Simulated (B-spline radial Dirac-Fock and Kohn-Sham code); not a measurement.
Photoelectron lines of Es⁵⁺ at 722 eV

System: Es⁵⁺, configuration [Rn] 5f8.

Input of the calculation (task.json; shells as n, l, electrons):

```json
{"items": [{
  "Z": 99,
  "q": 5,
  "cfg": [[1, 0, 2], [2, 0, 2], [2, 1, 6], [3, 0, 2], [3, 1, 6], [3, 2, 10], [4, 0, 2], [4, 1, 6], [4, 2, 10], [4, 3, 14], [5, 0, 2], [5, 1, 6], [5, 2, 10], [5, 3, 8], [6, 0, 2], [6, 1, 6]],
  "A": 252,
  "rrms": 5.8505,
  "do": ["binding", "quiet", "photo", "scan"],
  "hv": [28.2, 30.5, 52.2, 60.9, 82.2, 325.0, 402.0, 722.0, 817.0, 2630.0, 3600.0, 6600.0, 8620.0, 9740.0, 10800.0, 12700.0, 18700.0, 22400.0, 25900.0, 33700.0, 37000.0, 59000.0, 67300.0, 87500.0]
}]}
```

Launch: `python xray_run.py task.json out`

Level of theory: independent-particle photoionisation in a Dirac-Hartree-Slater potential with a Latter tail, all multipoles, thresholds from Dirac-Fock ΔSCF; an atomic code on a B-spline grid. The asymmetry parameter β is from the dipole term alone. Kinetic energies are from the vacuum level. Open shells are spread statistically over j, without multiplet splitting.

The last column is dσ/dΩ = σ/(4π) · [1 − (β/2) P₂(cos θ)] at θ = 0° from the beam of unpolarised light.

```
subshell  electrons  binding (eV)  kinetic (eV)  σ (kb)      β  dσ/dΩ (kb/sr)
   4f5/2          6         642.2         79.83    1510   0.68           79.7
   4f7/2          8         625.3         96.70    2160   0.53            126
      5s          2         516.0         206.0    27.3   0.74           1.37
   5p1/2          2         434.1         287.9    19.3  -0.04           1.56
   5p3/2          4         344.4         377.6     105   0.37           6.81
   5d3/2          4         221.6         500.4    87.5   0.01           6.94
   5d5/2          6         208.0         514.0     146   0.55           8.42
   5f5/2       3.43         75.37         646.6     100   0.65           5.40
   5f7/2       4.57         73.27         648.7     132   0.71           6.77
      6s          2         129.7         592.3    7.96   1.10          0.284
   6p1/2          2         101.1         620.9    4.89   0.35          0.321
   6p3/2          4         83.44         638.6    21.9   0.70           1.13
```

Branching ratios of the spin-orbit partners (statistical value in brackets): 4f 1.43 (1.33), 5p 5.43 (2.00), 5d 1.67 (1.50), 5f 1.31 (1.33), 6p 4.48 (2.00).

Run: 15 s of CPU time on 1 thread of Intel(R) Xeon(R) Platinum 8488C (shared host), peak memory 0.45 GiB.
